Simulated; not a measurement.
The numbers below are computed, except where a source is named.
Ag II, configuration [Kr] 4d(up 5, down 5).

Code: a radial shooting solver on a logarithmic mesh with Libxc functionals. Model: scalar-relativistic Kohn-Sham, r2SCAN, spin-polarised, spherical densities, finite nucleus; meta-GGA in the generalised Kohn-Sham scheme; Fermi nuclear charge, rms radius 4.5454 fm.

Energy parts (Ry):
total: -10632.77854
kinetic: 11046.37241
electron-nucleus: -25674.41505
Hartree: 4294.21363
exchange-correlation: -298.94954

Orbitals (lengths in bohr, moments of r in powers of bohr; r(90%) holds 90 % of the orbital's charge):
[
 {"orbital": "1s", "occ.": "2", "eigenvalue (Ry)": "-1865.950", "<r>": "0.03112", "r(90%)": "0.0558", "<r^4>": "4.460e-06"},
 {"orbital": "2s", "occ.": "2", "eigenvalue (Ry)": "-276.2643", "<r>": "0.1349", "r(90%)": "0.208", "<r^4>": "0.0007917"},
 {"orbital": "2p", "occ.": "6", "eigenvalue (Ry)": "-247.6502", "<r>": "0.1177", "r(90%)": "0.192", "<r^4>": "0.0005688"},
 {"orbital": "3s", "occ.": "2", "eigenvalue (Ry)": "-51.55205", "<r>": "0.3677", "r(90%)": "0.541", "<r^4>": "0.03667"},
 {"orbital": "3p", "occ.": "6", "eigenvalue (Ry)": "-42.07713", "<r>": "0.3670", "r(90%)": "0.552", "<r^4>": "0.03938"},
 {"orbital": "3d", "occ.": "10", "eigenvalue (Ry)": "-27.17121", "<r>": "0.3458", "r(90%)": "0.547", "<r^4>": "0.03806"},
 {"orbital": "4s", "occ.": "2", "eigenvalue (Ry)": "-7.77652", "<r>": "0.9161", "r(90%)": "1.33", "<r^4>": "1.365"},
 {"orbital": "4p", "occ.": "6", "eigenvalue (Ry)": "-5.03505", "<r>": "1.005", "r(90%)": "1.49", "<r^4>": "2.125"},
 {"orbital": "4d", "occ.": "10", "eigenvalue (Ry)": "-1.16043", "<r>": "1.378", "r(90%)": "2.22", "<r^4>": "11.21"}
]

The highest occupied level is 4d at -15.788 eV. The density falls to 0.001 e/bohr^3 at r = 3.56 bohr. Summed over all electrons, <r^2> = 34.84 bohr^2, which gives a Langevin (diamagnetic) susceptibility term of -27.6 x 10^-6 cm^3/mol. The electron density at the nucleus is 1.493e+05 e/bohr^3 (large components only).

Cost: the calculation behind this needed 0.17 s of wall time on one thread (processor not recorded).
